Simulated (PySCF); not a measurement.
Choosing a molecule for a target property.

Each SMILES stands for a single optimised conformer of the isolated species, non-relativistic unless stated; the electronic structure was computed with PySCF and density fitting.

The conformers computed, where there is a choice (atom-mapped SMILES and torsion angles):
- `[CH3:1][CH2:2][S:3](=[O:4])(=[O:5])[O:6][CH2:7][SiH3:8]`: C1–C2–S3–O4 66°, C2–S3–O6–C7 175°, S3–O6–C7–Si8 -48°
- `[CH3:1][C:2]#[C:3][CH2:4][N:5]([CH3:6])[SiH2:7][SH:8]`: C3–C4–N5–C6 69°, C4–N5–Si7–S8 -171°, H–S8–Si7–N5 165°
- `[SiH3:1][C:2]([SiH3:3])([SiH3:4])[c:5]1[cH:6][cH:7][cH:8][o:9]1`: Si1–C2–C5–C6 -73°
- `[CH3:1][Si:2]([CH3:3])([CH3:4])[CH:5]([F:6])[F:7]`: C1–Si2–C5–F6 59°
- `[CH3:1][CH2:2][CH:3]1[CH2:4][N+:5]([CH3:6])([CH3:7])[CH2:8]1`: C1–C2–C3–C4 74°

Problem. Wanted: smallest rotational constant below 0.65 GHz (GFN2-xTB) and HOMO energy above -10 eV (PBE0/pcSseg-1), at GFN2-xTB geometries. Which candidate meets both?
A. `C[Si](C)(C)C(F)F`
B. `CCS(=O)(=O)OC[SiH3]`
C. `C[N+]1(C)CC(CC)C1`
D. `[SiH3]C([SiH3])([SiH3])c1ccco1`
E. `CC#CCN(C)[SiH2]S`

Solution. E. Computed values:
| species | smallest rotational constant | HOMO energy |
| --- | --- | --- |
| CC#CCN(C)[SiH2]S | 0.569 GHz | -6.70 eV |
| [SiH3]C([SiH3])([SiH3])c1ccco1 | 0.732 GHz | -6.36 eV |
| CCS(=O)(=O)OC[SiH3] | 0.886 GHz | -8.31 eV |
| C[N+]1(C)CC(CC)C1 | 1.118 GHz | -13.16 eV |
| C[Si](C)(C)C(F)F | 1.379 GHz | -7.96 eV |

Time and hardware: 5 timed runs behind this (PBE0/pcSseg-1 NMR shielding; inputs of 17 to 24 atoms) took 25 to 95 s of wall time each (median 63 s), on one thread of various Arm Neoverse and Intel Xeon processors (where recorded). Some hosts were shared with other jobs.
